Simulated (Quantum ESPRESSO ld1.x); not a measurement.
The numbers below are computed, except where a source is named.
Species: Hg45+. Configuration: [Ar] 3d10 4s2 4p5 (the NIST ground configuration).

Level of theory: Dirac Kohn-Sham, PBEsol, spin-unpolarised, spherical densities, point nucleus; open shells fill j = l - 1/2 first (ld1.x of Quantum ESPRESSO 7.5).

Energy parts (hartree):
part                     energy
total                 -18280.28
kinetic                21310.87
electron-nucleus      -43038.32
Hartree                 3726.77
exchange-correlation    -279.61

Orbitals (lengths in bohr, moments of r in powers of bohr; r(90%) holds 90 % of the orbital's charge):
orbital,occ.,eigenvalue (hartree),r(90%)
1s1/2,2,-3133.26,0.0304
2s1/2,2,-622.384,0.108
2p1/2,2,-600.597,0.0949
2p3/2,4,-528.934,0.106
3s1/2,2,-207.081,0.261
3p1/2,2,-197.520,0.252
3p3/2,4,-181.109,0.273
3d3/2,4,-165.696,0.246
3d5/2,6,-162.139,0.251
4s1/2,2,-97.2600,0.506
4p1/2,2,-93.1073,0.506
4p3/2,3,-87.7547,0.535

The highest occupied level is 4p3/2 at -2387.9 eV. For comparison, the ionisation energy in NIST's Atomic Spectra Database is 2412 eV (theoretical). In exact Kohn-Sham theory the highest level is minus the ionisation energy, but local and semilocal functionals leave it too shallow, through self-interaction and a potential that decays too fast; potentials with the right tail come closer.

Beside tabulated values, note that spin-unpolarised runs miss the spin-polarisation part of the exchange energy of open shells.

Timing: the calculation behind this took 1.6 s of wall time on one thread (processor not recorded).
